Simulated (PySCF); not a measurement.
Isomers of C7H4FN, one GFN2-xTB conformer each. Single-point energies are computed at PBE0/pcSseg-1 (PySCF, gas phase, no added dispersion term), electronic only.

| SMILES | GFN2-xTB relative energy (kJ/mol) |
| --- | --- |
| N#CC1=C[C@H]2[C@@H]3[C@H]2[C@]13F | 0.0 |
| N#C/C=C1C=CC/1=C\F | 24.1 |

What does PBE0/pcSseg-1 give for the same structures?

```csv
SMILES,PBE0/pcSseg-1 E (Eh),PBE0/pcSseg-1 (kJ/mol),GFN2-xTB (kJ/mol),point group
N#C/C=C1C=CC/1=C\F,-423.09891,0.0,24.1,Cs
N#CC1=C[C@H]2[C@@H]3[C@H]2[C@]13F,-423.08845,27.5,0.0,Cs
```

GFN2-xTB puts N#CC1=C[C@H]2[C@@H]3[C@H]2[C@]13F lowest instead. As drawn, the lower has a four-membered ring, which the higher lacks; the higher has a three-membered ring, which the lower lacks.

Which frontier levels, dipoles and rotational constants go with these structures?

```csv
SMILES,"HOMO (eV, PBE0/pcSseg-1)",LUMO (eV),dipole (D),"A, B, C (MHz)"
N#C/C=C1C=CC/1=C\F,-7.33,-2.19,4.56,"2253, 1365, 850.1"
N#CC1=C[C@H]2[C@@H]3[C@H]2[C@]13F,-7.36,-1.69,6.06,"3267, 1583, 1151"
```

Time and hardware: of two timed runs behind this (PBE0/pcSseg-1 NMR shielding; inputs of 13 atoms), the shorter took 20 s of wall time and the longer 28 s, on one thread of AMD EPYC 7R43 or Arm Neoverse V1. The hosts were shared with other jobs.
